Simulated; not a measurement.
Results of a calculation; reference values are marked as such.
Kr I, configuration [Kr].

Level of theory: scalar-relativistic Kohn-Sham, MS2 meta-GGA, spin-polarised, spherical densities, finite nucleus; meta-GGA in the generalised Kohn-Sham scheme; Fermi nuclear charge, rms radius 4.1884 fm (a radial shooting solver on a logarithmic mesh with Libxc functionals).

Energy parts (Ry):
total: -5580.59320
kinetic: 5708.31796
electron-nucleus: -13460.22616
Hartree: 2364.32276
exchange-correlation: -193.00777

Orbitals (lengths in bohr, moments of r in powers of bohr; <r^-3> diverges for s and p1/2; r(90%) holds 90 % of the orbital's charge):
| orbital | occ. | eigenvalue (Ry) | <r^-3> | r(90%) | <r^2> |
|---|---|---|---|---|---|
| 1s | 2 | -1042.225 | - | 0.0741 | 0.002316 |
| 2s | 2 | -137.6970 | - | 0.283 | 0.03955 |
| 2p | 6 | -121.4424 | 1493 | 0.261 | 0.03136 |
| 3s | 2 | -19.75215 | - | 0.784 | 0.3206 |
| 3p | 6 | -14.52456 | 220.5 | 0.821 | 0.3404 |
| 3d | 10 | -5.99144 | 26.80 | 0.909 | 0.3808 |
| 4s | 2 | -1.74889 | - | 2.36 | 2.884 |
| 4p | 6 | -0.70283 | 17.30 | 2.97 | 4.377 |

The highest occupied level is 4p at -9.562 eV. The electron density at the nucleus is 5.014e+04 e/bohr^3 (large components only). The density falls to 0.001 e/bohr^3 at r = 4.00 bohr. Summed over all electrons, <r^2> = 38.80 bohr^2, which gives a Langevin (diamagnetic) susceptibility term of -30.7 x 10^-6 cm^3/mol. For comparison, the ionisation energy in NIST's Atomic Spectra Database is 14.000 eV (measured). In exact Kohn-Sham theory the highest level is minus the ionisation energy, but local and semilocal functionals leave it too shallow, through self-interaction and a potential that decays too fast; potentials with the right tail come closer.

Run time: the calculation behind this took 0.21 s of wall time on one thread (processor not recorded).
